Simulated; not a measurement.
Reactions of `O[SiH2]OBF`.

Isolated molecules relaxed with PBE0-D4/def2-TZVP; ΔE leaves out vibrations. CCSD(T)/CBS adds triple-zeta CCSD(T) − MP2 to the extrapolated MP2 energy (def2 sets, frozen cores). This one scheme is used for every species. DFT in def2-TZVPP. B3LYP here is the variant with VWN-RPA as its local correlation; programs differ in this. One conformer a species, not always the lowest.

| reaction | CCSD(T)/CBS(def2) (kJ/mol) |
| --- | --- |
| `O[SiH2]OBF` + `C[Si](C)(C)O` → `C[Si](C)(C)OBF` + `O[SiH2]O` | -13 |
| `O[SiH2]OBF` + `N[SiH3]` → `FBN[SiH3]` + `O[SiH2]O` | 12 |
| `O[SiH2]OBF` + NH₃ → `NBF` + `O[SiH2]O` | ? |
| `O[SiH2]OBF` + `C[SiH](O)O` → `C[SiH](O)O[SiH2]O` + `OBF` | -24 |
| `O[SiH2]OBF` + `N[SiH2][SiH3]` → `O[SiH2]N[SiH2][SiH3]` + `OBF` | 27 |
| `O[SiH2]OBF` → `OB(O)[SiH2]F` | 112 |
| `O[SiH2]OBF` + H–F → `FBF` + `O[SiH2]O` | ? |
| `O[SiH2]OBF` + `OCS` → `O[SiH2]OCS` + `OBF` | -17 |
| `O[SiH2]OBF` → `OBF` + `O[SiH]` | ? |

**Question.** Fill in the missing values. (An estimate is asked.)

**Answer.** Computed: `O[SiH2]OBF` + NH₃ → `NBF` + `O[SiH2]O`: +13.5 kJ/mol; `O[SiH2]OBF` + H–F → `FBF` + `O[SiH2]O`: -12.1 kJ/mol; `O[SiH2]OBF` → `OBF` + `O[SiH]`: +291.7 kJ/mol.

Largest T1 diagnostic: 0.016, for `O[SiH]`.

Wall-clock times of runs on species here: PBE0-D4/def2-TZVP vibrational analysis (14 runs), 1.2 s to 3.1 min each. They ran on 2 to 4 threads of various AMD EPYC, Arm Neoverse and Intel Xeon processors (where recorded), plus one NVIDIA H100 GPU for one of the runs. Some shared hosts and GPUs; development build.
